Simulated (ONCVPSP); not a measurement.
**americium (Am), ONCV: configuration errors across variants**

```json
{
 "Element": "americium (Am)",
 "Generator": "ONCVPSP 4.0.1",
 "Type": "optimised norm-conserving Vanderbilt (ONCV)",
 "Functional": "PBE",
 "Relativity": "scalar-relativistic",
 "Frozen core": "[Xe] 4f14 5d10 5f6",
 "Valence charge": "11",
 "Reference configuration": "6s2 6p6 6d1 7s2",
 "Partial waves": "6s+7s: rc 2.50 bohr, ncon 4, nbas 7, qcut 4.3 1/bohr, 2 projectors; 6p: rc 2.35 bohr, ncon 3, nbas 6, qcut 7.2 1/bohr, 2 projectors, debl 3.5 Ha; 6d: rc 4.00 bohr, ncon 3, nbas 8, qcut 4.3 1/bohr, 2 projectors, debl 3.6 Ha; f scattering state at 0.25 Ha: rc 3.55 bohr, ncon 3, nbas 7, qcut 3.5 1/bohr, 1 projector",
 "Local potential": "polynomial inside 2.00 bohr (lpopt 5, dvloc0 -1 Ha)",
 "Core correction": "Teter function, fcfact 5, rcfact 1.75"
}
```

All-electron excitation energies from the reference (eV): (1) 6s2 6p6 6d1 7s1 7.033; (2) 6s2 6p6 6d1 7s0 19.674; (3) 6s2 6p6 6d1 7s0 7p2 7.143.

Errors AE − PS in meV (a dash: test not solved or not reliable):

```
    change   (1)   (2)   (3)  bound ghosts  GHOST(+) flags above zero
      base   -44  -280   -92          none                       s, d
d: rc 2.78   -28  -199   -70          none                          s
d: rc 3.52   -29  -203   -71          none                          s
d: rc 3.84   -30  -213   -73          none                       s, d
d: rc 4.32   -46  -291   -94          none                       s, d
d: rc 4.64   -45  -288   -94          none                       s, d
d: rc 5.16   -61  -356  -108          none                       s, d
 d: rc 5.4   -79  -430  -121          none                       s, d
 d: rc 5.7  -113  -569  -139          none                       s, d
```

Task: Give the same row for: d: rc 3.16.

Result: -28, -199, -70; bound ghosts: none; GHOST(+) flags above zero: s.

Run times: 10 timed runs behind this took 4.6 to 5.3 s of wall time each (median 5 s), on one thread (processor not recorded).
